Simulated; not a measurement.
Values are calculated unless marked as measured or tabulated.
At50+, configuration [Ar] 3d10 4s2 4p5.

Code: a radial shooting solver on a logarithmic mesh with Libxc functionals. Model: Dirac Kohn-Sham, PBE, spin-unpolarised, spherical densities, point nucleus; open shells are shared between the two j in proportion to 2j + 1.

Energy parts (hartree):
total: -21099.9252
kinetic: 25241.3517
electron-nucleus: -50075.8071
Hartree: 4044.5463
exchange-correlation: -310.0162

Orbitals (lengths in bohr, moments of r in powers of bohr; r(max) is where P^2 peaks):
orbital     occ.  eigenvalue (hartree)      <r^2>  <1/r>    r(max)  small-component weight
1s1/2          2             -3616.609  0.0003248  107.4  0.009289                1.06e-01
2s1/2          2             -734.4025   0.004838  26.75   0.05450                2.47e-02
2p1/2          2             -710.0780   0.003386  26.66   0.03963                2.48e-02
2p3/2          4             -614.3165   0.004555  20.83   0.04768                2.16e-02
3s1/2          2             -248.5267    0.03047  9.947    0.1524                8.62e-03
3p1/2          2             -237.8408    0.02751  9.844    0.1416                8.55e-03
3p3/2          4             -215.4872    0.03325  8.318    0.1573                7.65e-03
3d3/2          4             -198.6512    0.02502  8.200    0.1215                7.50e-03
3d5/2          6             -193.8941    0.02654  7.870    0.1257                7.26e-03
4s1/2          2             -117.9486     0.1202  4.769    0.3231                3.81e-03
4p1/2    1.66667             -113.2617     0.1176  4.692    0.3176                3.73e-03
4p3/2    3.33333             -105.8368     0.1347  4.167    0.3422                3.45e-03

The highest occupied level is 4p3/2 at -2880.0 eV. Summed over all electrons, <r^2> = 1.429 bohr^2, which gives a Langevin (diamagnetic) susceptibility term of -1.13 x 10^-6 cm^3/mol.

The calculation behind this took 0.13 s of wall time on one thread (processor not recorded).
